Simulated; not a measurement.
Geometry (Å), basis def2-TZVPD:
```xyz
17

C      2.32790    -0.42766    -0.50848
C      1.50607    -0.30300     0.77295
C      0.19693    -0.06002     0.95542
C     -0.70240     0.13850    -0.24261
C     -1.33982     1.53421    -0.18457
C     -1.80534    -0.92979    -0.24342
H      1.72514    -0.29226    -1.40942
H      3.14023     0.31402    -0.54760
H      2.81417    -1.41183    -0.58882
H      2.14075    -0.44409     1.65991
H     -0.20669     0.06859    -1.23698
H     -2.04667     1.69709    -1.01032
H     -1.86520     1.65574     0.76758
H     -0.56930     2.30820    -0.23296
H     -2.51569    -0.78546    -1.06961
H     -1.36969    -1.92833    -0.33414
H     -2.34713    -0.89513     0.70666
```

Output of a run of the program:

```
Functional definition: B2GP-PLYP
integrals: 1.13 GiB planned
2238 factors; integrals over basis functions are off by at most 1.3e-3 eV
0.49 GiB of the device are held for the grids
1.78 GiB of device memory are held for the factors and their scratch space
mean field: 2.65 GiB planned
mean field evaluation 1: about -6377.4538 eV, gradient 4.3e1 eV
mean field evaluation 2: about -6377.4904 eV, gradient 4.3e1 eV
mean field evaluation 4: about -6382.4721 eV, gradient 6.9e0 eV
mean field evaluation 8: about -6382.6062 eV, gradient 5.7e-1 eV
mean field evaluation 16: about -6382.6075 eV, gradient 3.9e-4 eV
mean field -6382.60746085 eV, -234.5564978996 hartree, gradient 5.1e-6 eV, S^2 0.000000; 0 other end points of the search recorded, 0 dependent functions left out
6 core orbitals not correlated
reference -6382.60763314 eV, -234.5565042312 hartree; 18, 18 occupied and 297, 297 virtual orbitals, 2238 factors
second order -32.35343363 eV of doubles, -0.00000000 eV of singles
Total energy: -6394.25486925 eV, -234.9845322633 hartree
```

Problem. Write an input that produces this run.

Solution. One answer among several that fit: 
Input:
```yaml
crystal:
  periodic: [false, false, false]
  atoms:
    - {symbol: C, position_ang: [2.32789572, -0.42765613, -0.50848369]}
    - {symbol: C, position_ang: [1.50607480, -0.30299822, 0.77295281]}
    - {symbol: C, position_ang: [0.19692976, -0.06002438, 0.95542187]}
    - {symbol: C, position_ang: [-0.70239563, 0.13849557, -0.24261442]}
    - {symbol: C, position_ang: [-1.33982300, 1.53421192, -0.18457204]}
    - {symbol: C, position_ang: [-1.80533704, -0.92978637, -0.24342187]}
    - {symbol: H, position_ang: [1.72514454, -0.29226280, -1.40941714]}
    - {symbol: H, position_ang: [3.14023290, 0.31402311, -0.54759742]}
    - {symbol: H, position_ang: [2.81417479, -1.41182524, -0.58881737]}
    - {symbol: H, position_ang: [2.14075191, -0.44408932, 1.65990710]}
    - {symbol: H, position_ang: [-0.20669138, 0.06859332, -1.23698037]}
    - {symbol: H, position_ang: [-2.04667090, 1.69708957, -1.01031540]}
    - {symbol: H, position_ang: [-1.86520111, 1.65573899, 0.76757979]}
    - {symbol: H, position_ang: [-0.56929943, 2.30820063, -0.23295857]}
    - {symbol: H, position_ang: [-2.51569032, -0.78546298, -1.06960837]}
    - {symbol: H, position_ang: [-1.36969137, -1.92832971, -0.33414333]}
    - {symbol: H, position_ang: [-2.34712728, -0.89512989, 0.70665516]}
basis:
  gaussian:
    orbitals: def2-TZVPD
hamiltonian:
  xc: {name: B2GP-PLYP}
total_charge: -1
magnetization: {spin_polarized: false}
correlation: {electrons: outside_noble_gas}
```
